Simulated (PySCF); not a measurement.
H4O4Ti, singlet, geometry from GFN2-xTB (such geometries of metal compounds can be far from the true shape).

PySCF was given this input:
```python
from pyscf import gto, scf

mol = gto.M(
    atom='''
Ti    0.00000000    0.00000000   -0.00000000
O     1.24544225   -0.58253470   -1.05566096
H     2.18594291   -0.38412089   -1.04907072
O     0.70126705    0.27495552    1.56125498
H     0.42784937    0.88996160    2.24752262
O    -0.68322854    1.49335881   -0.55495166
H    -1.41360157    1.63536595   -1.16350913
O    -1.26348075   -1.18577963    0.04935764
H    -1.20019071   -2.14120665   -0.03494277
''',
    basis='def2-sv(p)',
    verbose=4,
)

mf = scf.RHF(mol)
mf.kernel()
mf.analyze()
```

Problem. What does this run give for the nuclear repulsion energy, HOMO-LUMO gap, total energy, number of basis functions, HOMO energy, dipole moment?

Solution. 
The nuclear repulsion energy is 339.0526 Eh, the HOMO-LUMO gap comes out as 14.76 eV and the total energy comes out as -1149.9470 Eh. The number of basis functions is 88 and the HOMO energy is -13.10 eV. The dipole moment comes out as 0.00 D.
